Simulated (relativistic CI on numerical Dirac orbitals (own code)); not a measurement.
# Line list: Forbidden lines, Mt⁵⁸⁺

These numbers are calculated, not measured: Dirac-Coulomb-Breit CI, KLI orbitals optimised for each configuration, a model potential for QED, unscaled Slater integrals (own radial code, finite nucleus).

Configurations in the expansion (outside the closed core [Ar] 3d10 4p6 4d10): 4s²4f⁵, 4s²4f⁴5s, 4s²4f⁴5p, 4s²4f³5s², 4s4f⁶, 4s²4f³5s5p, 4s²4f³5p², 4s²4f⁴6s. Levels of other configurations are missing.

```tsv
λ vac (Å)	Lower	Upper	Type	A (s⁻¹)	log gf
184.86	4s²4f⁵ ⁴G°5/2 [1]	4s²4f⁵ ⁴D°7/2 [15]	M1	1.53e+04	-6.20
246.60	4s²4f⁵ ⁴G°5/2 [1]	4s²4f⁵ ²D°5/2 [12]	M1	4.66e+04	-5.59
278.88	4s²4f⁵ ⁴G°5/2 [1]	4s²4f⁵ ²G°7/2 [10]	M1	1.30e+04	-5.92
303.63	4s²4f⁵ ⁶H°5/2 [3]	4s²4f⁵ ⁴F°5/2 [25]	M1	4.59e+05	-4.42
311.76	4s²4f⁵ ⁴F°3/2 [4]	4s²4f⁵ ⁴F°5/2 [25]	M1	1.66e+05	-4.84
318.43	4s²4f⁵ ⁴G°7/2 [2]	4s²4f⁵ ⁶F°7/2 [19]	M1	2.18e+05	-4.58
330.24	4s²4f⁵ ⁴G°7/2 [2]	4s²4f⁵ ⁶F°5/2 [17]	M1	3.83e+05	-4.43
331.64	4s²4f⁵ ⁶H°5/2 [3]	4s²4f⁵ ⁴F°3/2 [20]	M1	6.62e+04	-5.36
334.23	4s²4f⁵ ⁶H°5/2 [3]	4s²4f⁵ ⁶F°7/2 [19]	M1	5.96e+05	-4.10
337.17	4s²4f⁵ ⁴F°3/2 [4]	4s²4f⁵ ²P°1/2 [22]	M1	6.87e+05	-4.63
341.36	4s²4f⁵ ⁴F°3/2 [4]	4s²4f⁵ ⁴F°3/2 [20]	M1	2.60e+05	-4.74
344.49	4s²4f⁵ ²H°9/2 [7]	4s²4f⁵ ⁴G°7/2 [26]	M1	3.14e+05	-4.35
346.19	4s²4f⁵ ⁴G°7/2 [2]	4s²4f⁵ ⁶H°9/2 [16]	M1	1.01e+06	-3.74
347.26	4s²4f⁵ ⁶H°5/2 [3]	4s²4f⁵ ⁶F°5/2 [17]	M1	4.51e+05	-4.31
357.93	4s²4f⁵ ⁴F°3/2 [4]	4s²4f⁵ ⁶F°5/2 [17]	M1	3.38e+05	-4.41
358.80	4s²4f⁵ ²L°15/2 [6]	4s²4f⁵ ⁴M°17/2 [24]	M1	3.78e+05	-3.88
359.63	4s²4f⁵ ⁴G°5/2 [1]	4s²4f⁵ ⁴F°3/2 [4]	M1	3.15e+05	-4.61
363.41	4s²4f⁵ ⁴D°1/2 [5]	4s²4f⁵ ²P°1/2 [22]	M1	1.22e+05	-5.32
368.28	4s²4f⁵ ⁴D°1/2 [5]	4s²4f⁵ ⁴F°3/2 [20]	M1	4.44e+05	-4.44
371.08	4s²4f⁵ ⁴G°5/2 [1]	4s²4f⁵ ⁶H°5/2 [3]	M1	5.19e+05	-4.19
382.24	4s²4f⁵ ²L°15/2 [6]	4s²4f⁵ ⁴M°15/2 [18]	M1	4.75e+05	-3.78
391.22	4s²4f⁵ ²H°9/2 [7]	4s²4f⁵ ⁶H°11/2 [21]	M1	3.34e+05	-4.04
392.71	4s²4f⁵ ⁴G°5/2 [1]	4s²4f⁵ ⁴G°7/2 [2]	M1	6.04e+05	-3.95
400.00	4s²4f⁵ ²I°11/2 [8]	4s²4f⁵ ⁴L°13/2 [23]	M1	1.68e+05	-4.25
411.02	4s²4f⁵ ²K°13/2 [9]	4s²4f⁵ ⁴L°13/2 [23]	M1	3.05e+05	-3.97
412.74	4s²4f⁵ ²I°11/2 [8]	4s²4f⁵ ⁶H°11/2 [21]	M1	2.03e+05	-4.21
416.23	4s²4f⁵ ²G°7/2 [10]	4s²4f⁵ ⁴F°5/2 [25]	M1	8.01e+04	-4.90
439.73	4s²4f⁵ ²H°9/2 [7]	4s²4f⁵ ⁶H°9/2 [16]	M1	8.52e+04	-4.61
440.30	4s²4f⁵ ²K°13/2 [9]	4s²4f⁵ ⁴M°15/2 [18]	M1	5.96e+04	-4.56
475.95	4s²4f⁵ ²G°7/2 [10]	4s²4f⁵ ⁶F°7/2 [19]	M1	7.34e+04	-4.70
```

Terms are leading LS components. Brackets give the number of a level in order of energy, since labels repeat. The list gives strong lines, with weight on those to low levels, among the lowest 200 of 2907 levels, so that lines to higher ones, which can be the strongest, are missing. Levels whose partners in the same complex of configurations lie outside the list can be far off, and so can their lines. Rates are taken at the computed energies, electric ones in the length gauge.

At this charge energies of transitions that change n are usually good to better than 1 %, and those within a shell (Δn = 0) to a few per cent.

LS names give the leading component of a level, which can be under half, so a name can repeat, a term be missing and a line seem to break the LS rules.

Time and hardware: the run behind this took 0.98 s of wall time on one thread (processor not recorded).
